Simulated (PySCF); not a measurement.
C3H8CdO, singlet, at a GFN2-xTB geometry (which bends C–Cd–O strongly, where two-coordinate cadmium prefers a nearly linear shape) (core potentials on Cd).

PySCF was given this input:
```python
from pyscf import gto, scf, dft

mol = gto.M(
    atom='''
Cd   -0.29537601    0.65385631    0.20094842
C    -0.24237471   -1.11512030   -1.09175108
C    -0.42665542   -2.32108769   -0.17726007
C     1.13898307   -1.13452949   -1.73679718
H    -1.01373993   -1.11826195   -1.86852440
H    -0.26573425   -3.24933769   -0.73359011
H     0.29774055   -2.29451604    0.64248736
H    -1.43604914   -2.35152059    0.24131376
H     1.25902378   -0.30899232   -2.44325631
H     1.29087615   -2.06962165   -2.28413431
H     1.91949919   -1.06542578   -0.97295120
O     1.03668783    0.85800806    1.69355051
H     1.01321197    1.63293374    2.25957725
''',
    basis='def2-svpd',
    ecp={'Cd': 'def2-svpd'},
    verbose=4,
    max_memory=1800,
)

mf = dft.RKS(mol)
mf.xc = 'camb3lyp'
mf = mf.density_fit(auxbasis='def2-universal-jkfit')
mf.kernel()
```

Problem. Give the HOMO energy at the level DF-CAMB3LYP/def2-SVPD in PySCF.

Solution. -7.91 eV

Problem. What is the computed number of basis functions (DF-CAMB3LYP/def2-SVPD)?

Solution. 181

Problem. What is the computed Mulliken (on the basis functions themselves) charges in atom order (DF-CAMB3LYP/def2-SVPD)?

Solution. Cd1 0.69, C2 -0.60, C3 0.69, C4 0.69, H5 -0.27, H6 -0.05, H7 -0.07, H8 -0.16, H9 -0.16, H10 -0.05, H11 -0.07, O12 -0.68, H13 0.05. The positive methyl carbons and negative hydrogens on them are an artefact of Mulliken's partition with diffuse basis functions, not the real polarity of the bonds.

Problem. Estimate the total energy that DF-CAMB3LYP/def2-SVPD returns for this input.

Solution. -361.7898 Eh

Problem. Roughly what does it cost on one core?

Solution. roughly 30 core-seconds.
